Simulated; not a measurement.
Species: the radium ion Ra+. Configuration: [Rn] 7s1.

Calculated with a radial shooting solver on a logarithmic mesh with Libxc functionals: scalar-relativistic Kohn-Sham, Slater X-alpha with alpha = 0.703, spin-polarised, spherical densities, finite nucleus; open shells are filled with parallel spins first (spin-orbit coupling, left out, can overturn this in heavy ions); Fermi nuclear charge, rms radius 5.7211 fm.

Energy parts (eV):
total: -679291.83
kinetic: 784444.98
electron-nucleus: -1707380.94
Hartree: 255534.74
exchange: -11890.62

Orbitals (lengths in bohr, moments of r in powers of bohr; r(max) is where P^2 peaks; r(90%) holds 90 % of the orbital's charge):
| orbital | occ. | eigenvalue (eV) | r(90%) | <r^2> | r(max) | <1/r> |
|---|---|---|---|---|---|---|
| 1s up | 1 | -104097.8 | 0.0269 | 0.0002966 | 0.008791 | 113.4 |
| 1s down | 1 | -104097.8 | 0.0269 | 0.0002966 | 0.008791 | 113.4 |
| 2s up | 1 | -19146.05 | 0.0954 | 0.004455 | 0.05168 | 26.71 |
| 2s down | 1 | -19146.04 | 0.0954 | 0.004455 | 0.05168 | 26.71 |
| 2p up | 3 | -16150.97 | 0.0922 | 0.003895 | 0.04363 | 22.83 |
| 2p down | 3 | -16150.97 | 0.0922 | 0.003895 | 0.04363 | 22.83 |
| 3s up | 1 | -4754.948 | 0.232 | 0.02855 | 0.1460 | 9.879 |
| 3s down | 1 | -4754.945 | 0.232 | 0.02855 | 0.1460 | 9.879 |
| 3p up | 3 | -3912.936 | 0.241 | 0.03012 | 0.1476 | 8.774 |
| 3p down | 3 | -3912.933 | 0.241 | 0.03012 | 0.1476 | 8.774 |
| 3d up | 5 | -3128.529 | 0.226 | 0.02500 | 0.1203 | 8.184 |
| 3d down | 5 | -3128.526 | 0.226 | 0.02500 | 0.1203 | 8.184 |
| 4s up | 1 | -1170.229 | 0.492 | 0.1335 | 0.3259 | 4.295 |
| 4s down | 1 | -1170.224 | 0.492 | 0.1335 | 0.3259 | 4.295 |
| 4p up | 3 | -894.3992 | 0.533 | 0.1543 | 0.3462 | 3.817 |
| 4p down | 3 | -894.3938 | 0.533 | 0.1543 | 0.3462 | 3.817 |
| 4d up | 5 | -598.9436 | 0.569 | 0.1698 | 0.3501 | 3.446 |
| 4d down | 5 | -598.9378 | 0.569 | 0.1698 | 0.3501 | 3.446 |
| 4f up | 7 | -279.3132 | 0.605 | 0.1766 | 0.3072 | 3.091 |
| 4f down | 7 | -279.3072 | 0.604 | 0.1766 | 0.3072 | 3.091 |
| 5s up | 1 | -247.8144 | 1.03 | 0.5969 | 0.6877 | 1.897 |
| 5s down | 1 | -247.8024 | 1.03 | 0.5968 | 0.6877 | 1.897 |
| 5p up | 3 | -165.0475 | 1.18 | 0.7634 | 0.7640 | 1.638 |
| 5p down | 3 | -165.0312 | 1.18 | 0.7633 | 0.7640 | 1.638 |
| 5d up | 5 | -74.5047 | 1.46 | 1.126 | 0.8803 | 1.325 |
| 5d down | 5 | -74.4802 | 1.46 | 1.126 | 0.8802 | 1.325 |
| 6s up | 1 | -40.0884 | 2.38 | 3.120 | 1.512 | 0.7822 |
| 6s down | 1 | -40.0288 | 2.38 | 3.104 | 1.512 | 0.7835 |
| 6p up | 3 | -21.6223 | 3.05 | 4.946 | 1.828 | 0.6139 |
| 6p down | 3 | -21.4222 | 2.99 | 4.813 | 1.824 | 0.6202 |
| 7s up | 1 | -7.7830 | 6.15 | 20.65 | 3.856 | 0.2895 |
| 7s down | 0 | -6.2997 | 6.14 | 20.21 | 3.720 | 0.2983 |

The highest occupied level is 7s up at -7.783 eV. The electron density at the nucleus is 4.83e+06 e/bohr^3 (large components only). The density falls to 0.001 e/bohr^3 at r = 4.79 bohr. The spin density at the nucleus is 101.9 e/bohr^3 (1s 0.4, 2s 0.1, 3s 0.0, 4s 0.0, 5s -0.2, 6s -2.5, 7s 104.2). Summed over all electrons, <r^2> = 79.07 bohr^2, which gives a Langevin (diamagnetic) susceptibility term of -62.6 x 10^-6 cm^3/mol. For comparison, the ionisation energy in NIST's Atomic Spectra Database is 10.147 eV (measured). In exact Kohn-Sham theory the highest level is minus the ionisation energy, but local and semilocal functionals leave it too shallow, through self-interaction and a potential that decays too fast; potentials with the right tail come closer. Spin moment in Bohr magnetons: 1.

The run behind this took 0.39 s of wall time on one thread (processor not recorded).
